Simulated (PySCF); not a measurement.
C4H8GeSi.
Geometry (GFN2-xTB, Å), atoms numbered from 1 in this order:
```xyz
14
C4H8GeSi angstrom
C     -3.2214   -0.3100   -0.1743
C     -2.2230    0.5074    0.1183
Si    -0.8969    1.0680   -1.0971
C      0.7462    0.6556   -0.3402
C      1.8137    0.3871    0.1659
Ge     3.4803   -0.0352    0.9545
H     -3.3440   -0.7273   -1.1614
H     -3.9650   -0.6056    0.5511
H     -2.1545    0.8914    1.1300
H     -0.9634    2.5250   -1.2776
H     -1.0214    0.3599   -2.3754
H      3.3922    0.1620    2.4311
H      3.8214   -1.4578    0.6595
H      4.5350    0.8588    0.3934
```

The closed-shell ground state was solved at several levels (PySCF, density fitting, gas phase). Relativistic effects, spin–orbit coupling among them, are left out although an element past zinc is present.

```
              level  basis functions  total energy (Eh)  HOMO (eV)  LUMO (eV)  gap (eV)  dipole (D)
CAM-B3LYP/def2-SVPD              206         -2523.2145      -9.21       0.53      9.74        0.53
      PBE0/pcSseg-1              173         -2522.8140      -7.91      -0.59      7.32        0.56
```

Task: Estimate the row for PBE0/def2-SVPD, a basis of 206 functions; the other rows only guide the guess.

Result: Total energy -2522.6028 Eh, HOMO -7.91 eV, LUMO -0.62 eV, gap 7.29 eV, dipole 0.58 D.

Task: Over all these levels, which gives the widest orbital gap and which the narrowest?

Result: CAM-B3LYP/def2-SVPD (range-separated hybrid) has the widest, 9.74 eV, and PBE0/def2-SVPD (global hybrid, 25 % exact exchange) the narrowest, 7.29 eV. The two share the basis. From the narrowest to the widest the HOMO moves by -1.30 eV and the LUMO by +1.15 eV.

Task: How far do the dipole and the HOMO energy spread over the levels?

Result: The dipole runs from 0.53 to 0.58 D (mean 0.56 D) and the HOMO from -9.21 to -7.91 eV.

One conformer stands for the species.

Wall-clock times with 14 atoms in the input: PBE0/pcSseg-1 NMR shielding, 29 s on one thread of Intel Xeon Platinum 8488C; TDDFT PBE0/def2-SVPD, 35 s on one thread of Intel Xeon Platinum 8488C; TDDFT CAM-B3LYP/def2-SVPD, 1.7 min on one thread (processor not recorded). This isn't a like-for-like benchmark. Some hosts were shared, so the times are rough.
